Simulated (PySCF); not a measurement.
**Multinuclear NMR of C6H10ClFSi**

Molfile (atoms numbered from 1):
```
C6H10ClFSi
     RDKit          3D

 19 19  0  0  0  0  0  0  0  0999 V2000
    2.9469    0.8208    0.1064 C   0  0  0  0  0  0  0  0  0  0  0  0
    1.6364    0.6851    0.1796 C   0  0  0  0  0  0  0  0  0  0  0  0
    0.9002   -0.6124    0.1005 C   0  0  2  0  0  0  0  0  0  0  0  0
    1.7966   -1.6598   -0.0398 F   0  0  0  0  0  0  0  0  0  0  0  0
   -0.1406   -0.6352   -1.0453 C   0  0  0  0  0  0  0  0  0  0  0  0
   -1.5765   -0.7016    0.2108 Si  0  0  2  0  0  4  0  0  0  0  0  0
   -2.5355    0.9378    0.4101 C   0  0  0  0  0  0  0  0  0  0  0  0
   -3.6528    1.0870   -0.9766 Cl  0  0  0  0  0  0  0  0  0  0  0  0
   -0.0243   -0.8505    1.3179 C   0  0  0  0  0  0  0  0  0  0  0  0
    3.5915   -0.0323   -0.0193 H   0  0  0  0  0  0  0  0  0  0  0  0
    3.4213    1.7851    0.1663 H   0  0  0  0  0  0  0  0  0  0  0  0
    0.9829    1.5381    0.3047 H   0  0  0  0  0  0  0  0  0  0  0  0
   -0.0549    0.2128   -1.7205 H   0  0  0  0  0  0  0  0  0  0  0  0
   -0.0195   -1.5390   -1.6372 H   0  0  0  0  0  0  0  0  0  0  0  0
   -2.5109   -1.8232    0.1502 H   0  0  0  0  0  0  0  0  0  0  0  0
   -3.1493    0.9626    1.3063 H   0  0  0  0  0  0  0  0  0  0  0  0
   -1.9034    1.8223    0.3972 H   0  0  0  0  0  0  0  0  0  0  0  0
    0.1402   -0.1411    2.1250 H   0  0  0  0  0  0  0  0  0  0  0  0
    0.1417   -1.8474    1.7170 H   0  0  0  0  0  0  0  0  0  0  0  0
  1  2  2  0
  2  3  1  0
  3  4  1  6
  3  5  1  0
  5  6  1  0
  6  7  1  0
  7  8  1  0
  6  9  1  0
  9  3  1  0
  1 10  1  0
  1 11  1  0
  2 12  1  0
  5 13  1  0
  5 14  1  0
  6 15  1  6
  7 16  1  0
  7 17  1  0
  9 18  1  0
  9 19  1  0
M  END
```

[PySCF: geometry: GFN2-xTB; NMR shieldings at PBE0/pcSseg-1/GIAO; one conformer; rapidly exchanging positions averaged; non-relativistic Hamiltonian; isolated molecule]

Problem. Predict the 19F NMR data.

Solution. 
```
atoms                environment  σ (ppm)  δ (ppm)
   F4  fluorine on an sp3 carbon    328.0   -135.3
```

Shieldings were converted by a linear fit to measured shifts: 19F: δ = 146.13 − 0.903σ +14.6 on sp3 carbon (rms 6.0 ppm, 223 shifts, 7.0 ppm with the 5 outliers that the fit left out vs CFCl3, solution or neat liquid). Occasional misses reach two or three times the rms, and more in compound classes unlike the fitted ones.

On a 300 MHz spectrometer 19F resonates near 282.3 MHz, so 1 ppm is 282.3 Hz.

Problem. Predict the 29Si NMR data.

Solution. 
| atoms | environment | σ (ppm) | δ (ppm) |
| --- | --- | --- | --- |
| Si6 | silicon bonded to 3 C, H, in a 4-membered ring | 382.5 | -34.4 |

Shieldings were converted by a linear fit to measured shifts: 29Si (scatter 8.9 ppm rms, 25.8 ppm with the 6 outliers that the fit left out vs TMS, solution or neat liquid). Occasional misses reach two or three times the rms, and more in compound classes unlike the fitted ones.

On a 400 MHz spectrometer 29Si resonates near 79.5 MHz, so 1 ppm is 79.5 Hz.

Cost: the PBE0/pcSseg-1 NMR shielding run behind this (19 atoms in its input) took 83 s on one thread of Arm Neoverse N1, with a peak memory of 0.95 GiB. The host was shared, so the time is rough.
